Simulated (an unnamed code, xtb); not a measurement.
# Isomers of C4H4BNO2 in order of energy

6 gas-phase structures of C4H4BNO2, from a drawn sample of its isomers (lower ones may exist). Each was relaxed with GFN2-xTB; where two conformers were screened, the lower at r2SCAN-D4/def2-SVP is listed:

A. `Bc1ncoc1C=O`, a singlet
B. `Bc1nc(C=O)co1`, a singlet
C. `Bc1cnc(C=O)o1`, a singlet
D. `Bc1ncc(C=O)o1`, a singlet
E. `Bc1ocnc1C=O`, a singlet
F. `Bc1coc(C=O)n1`, a singlet

Q: Make a reasoned guess at their ranking by r2SCAN-D4/def2-SVP single-point energy.

A: Calculated order at r2SCAN-D4/def2-SVP: E (0.000), C (0.016), B (0.065), D (0.095), F (0.166), A (0.179) eV. Less than 1 kcal/mol parts E and C; B and D; F and A, so the order within those pairs means little.

Energies above the lowest of each column, in eV; the last columns are at B3LYP-D3(BJ)/def2-SVP geometries:

```
structure  GFN2-xTB  HF/STO-3G  r2SCAN-D4/def2-SVP  B3LYP-D3(BJ)/def2-SVP  CCSD(T)/def2-SVP + ΔMP2/def2-TZVPP
        E     0.000      0.000               0.000                  0.000                               0.000
        C     0.069      0.019               0.016                  0.039                               0.014
        B     0.051      0.024               0.065                  0.076                               0.076
        D     0.058      0.088               0.095                  0.119                               0.119
        F     0.212      0.113               0.166                  0.173                               0.122
        A     0.188      0.168               0.179                  0.178                               0.118
```

Every level run on E puts it lowest or level with the lowest. CCSD(T)/def2-SVP + ΔMP2/def2-TZVPP orders those it was run on as E (0.000), C (0.014), B (0.076), A (0.118), D (0.119), F (0.122) eV. Less than 1 kcal/mol parts E and C; B and A; A and D; D and F, so the order within those pairs means little. Flexible structures stand in one conformer each, not always the lowest. ΔMP2 is the change of the MP2 energy from the smaller to the larger basis.

Over these structures GFN2-xTB departs from r2SCAN-D4/def2-SVP by 0.027 eV on average once a common shift is removed. The r2SCAN-D4/def2-SVP energy: about 5 s on a shared host (unnamed code).

Hardware used for the timed runs behind this: 2 threads of Intel Xeon at 2.5 GHz (Skylake/Cascade Lake). The machines were shared, and the unnamed code was a development build.
